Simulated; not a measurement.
Wavefunction ladder for `C=C=C(S)I`

```xyz
8

C     0.091    0.763    1.419
C     0.129    0.294    0.206
C     0.161   -0.181   -0.999
S    -0.600   -1.646   -1.597
I     1.218    0.838   -2.496
H     0.840    0.486    2.156
H    -0.688    1.451    1.735
H    -1.152   -2.004   -0.424
```

The species carries charge 0 and has multiplicity 1. Correlated methods include outer-core shells of I, which these sets cover unevenly. I takes the def2 core potential. The geometry is a stationary point of PBE0-D4/def2-TZVP. It is one conformer, not always the lowest. Frozen core, restricted reference.

| basis | HF (Eh) | MP2 corr. | CCSD corr. | (T) | CCSD(T) total |
| --- | --- | --- | --- | --- | --- |
| def2-SVP | -809.23608 | -0.63912 | -0.68042 | -0.02683 | -809.94333 |
| def2-TZVPP | -809.51746 | -1.14313 | -1.14122 | -0.04742 | -810.70610 |
| def2-QZVPP | -809.53489 | -1.35891 | – | – | – |

Wall times of runs on this molecule (8 atoms): PBE0-D4/def2-SVP single point, 1.4 s; CCSD(T)/def2-TZVPP single point, 3.5 min. They ran on 4 threads of Arm Neoverse V1. The hosts were shared, so the times are rough. The program was a development build.
